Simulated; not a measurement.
A set of 12 reactions (isomerisation), with CCSD(T)/CBS values in kJ/mol:

```tsv
reaction	ΔE
`C=CC1CC1` → `C1=CCCC1`	-95.2
`COC=C(O)O` → `O=CCOCO`	-25.1
`C[O][Zr]([O]C)([N](C)C)[N](C)C` → `CC[N](C)[Zr]([OH])([OH])[N](C)CC`	-110.2
`C=CSC#CO` → `CC#COC=S`	-3.9
`FC#C[SiH3]` → `C#C[SiH2]F`	-271.7
`OCCN[SiH3]` → `CC(O)N[SiH3]`	-35.6
`F/C=C/C(F)=C\F` → `FC1=CCC1(F)F`	-15.3
`O=CB(F)[SiH3]` → `FC1([SiH3])BO1`	96.4
`C/N=C/O` → `NC1CO1`	81.4
`C=C/C=C/C` → `C1=CCCC1`	-49.9
`C=C/C=C/C` → `C=C/C=C\C`	4.7
`F/C=C/C(F)=C\F` → `FCC#CC(F)F`	44.6
```

Isolated molecules relaxed with PBE0-D4/def2-TZVP; ΔE leaves out vibrations. CBS: MP2 limit from def2 TZ/QZ plus the TZ coupled-cluster correction, frozen cores. This one scheme is used for every species. Double bonds are as drawn, so ΔE can hold a change between cis and trans. DFT in def2-TZVPP. B3LYP here is the variant with VWN-RPA as its local correlation; programs differ in this. def2 core potentials past Kr. For Zr outer-core shells are correlated without core-valence functions, which leaves a few kJ/mol of doubt a bond. Each species was taken in one conformer, which may not be the lowest.

(1) Give the mean, mean absolute and largest difference (level minus CCSD(T)/CBS, kJ/mol) for: PBE-D4, r2SCAN-D4, PBE0-D4, ωB97X-V, B2PLYP, PBE, r2SCAN, PBE0, B3LYP, MP2/def2-TZVPP, SCS-MP2/def2-TZVPP, CCSD/def2-TZVPP, MP2/def2-QZVPP, HF/CBS(def2). (Estimate.)

The largest T1 diagnostic in the set is 0.016, for `CC#COC=S` (customary mark 0.02).

CCSD(T)/CBS is a level of theory with its own doubt, and the functionals carry their triple-zeta basis error, so these figures describe this set and don't rank the functionals.

Results:

(1) Computed: 
| level | mean | mean absolute | largest |
| --- | --- | --- | --- |
| PBE-D4 | 7.8 | 10.6 | 37.4 |
| r2SCAN-D4 | 5.8 | 8.9 | 21.4 |
| PBE0-D4 | 3.6 | 8.4 | 28.5 |
| ωB97X-V | -0.4 | 7.2 | 19.4 |
| B2PLYP | 5.3 | 6.7 | 17.9 |
| PBE | 8.8 | 11.8 | 37.8 |
| r2SCAN | 6.0 | 9.1 | 20.9 |
| PBE0 | 4.4 | 8.4 | 28.9 |
| B3LYP | 11.4 | 12.4 | 28.7 |
| MP2/def2-TZVPP | -4.2 | 4.6 | -15.4 |
| SCS-MP2/def2-TZVPP | -1.5 | 4.1 | -15.9 |
| CCSD/def2-TZVPP | 0.7 | 3.7 | 9.4 |
| MP2/def2-QZVPP | -4.8 | 5.2 | -14.4 |
| HF/CBS(def2) | 7.1 | 12.2 | 33.2 |

Wall times of runs on species here (7 to 29 atoms): PBE-D4/def2-TZVPP single point (21 runs), 1.2 to 6.5 s each on 2 to 11 threads, plus one NVIDIA H100 GPU for 2 of the runs; wB97X-V/def2-TZVPP single point (21 runs), 3.2 to 15 s each on 2 to 11 threads, plus one NVIDIA H100 GPU for 2 of the runs; PBE0-D4/def2-TZVP relaxation (21 runs), 11 s to 7.2 min each on 2 to 11 threads, plus one NVIDIA H100 GPU for 2 of the runs; PBE0-D4/def2-TZVP vibrational analysis (14 runs), 50 s to 4.4 min each on 2 to 4 threads. They ran on various AMD EPYC, Arm Neoverse and Intel Xeon processors (where recorded). Some hosts were shared, so the times are rough. The program was a development build.
